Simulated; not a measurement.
Values are calculated unless marked as measured or tabulated.
Effect of the nuclear size on the astatine ion At+, [Hg] 6p4. Level of theory: Dirac Kohn-Sham, LDA (Slater exchange, Perdew-Wang correlation), spin-unpolarised, spherical densities, finite nucleus; open shells fill j = l - 1/2 first; Fermi nuclear charge, rms radius 5.5391 fm (a radial shooting solver on a logarithmic mesh with Libxc functionals). The rms radius is varied about that value; shifts are against it.

\begin{tabular}{lrrrrrrrrr}
rms radius (fm) & total energy shift (eV) & density at nucleus (e/bohr^3) & 1s1/2 shift (meV) & 2s1/2 shift (meV) & 5p1/2 shift (meV) & 6s1/2 shift (meV) & 6p1/2 shift (meV) & 6p3/2 shift (meV) & 7s1/2 (empty) shift (meV) \\ \hline
4.7027 & -49.4 & 3.768e+06 & -19500 & -3060 & 0.188 & -5.74 & 0.380 & 0.638 & -0.862 \\
5.2621 & -16.8 & 3.574e+06 & -6650 & -1040 & 0.063 & -1.96 & 0.129 & 0.217 & -0.294 \\
5.5391 & 0 & 3.489e+06 & 0.000 & 0.000 & 0.000 & 0.000 & 0.000 & 0.000 & 0.000 \\
5.805 & 16.6 & 3.412e+06 & 6560 & 1030 & -0.060 & 1.93 & -0.127 & -0.214 & 0.289 \\
6.8408 & 85.0 & 3.158e+06 & 33600 & 5260 & -0.294 & 9.87 & -0.651 & -1.10 & 1.48 \\
\end{tabular}

Slopes of the eigenvalues against <r^2> in GHz/fm^2, as finite differences over the two radii next to the reference (eigenvalue slopes, not the field-shift constants of lines): 1s1/2 532000, 2s1/2 83200, 5p1/2 -4.94, 6s1/2 156, 6p1/2 -10.3, 6p3/2 -17.4, 7s1/2 (empty) 23.5.

Time and hardware: 5 timed runs behind this needed 0.17 s of wall time each, on one thread (processor not recorded).
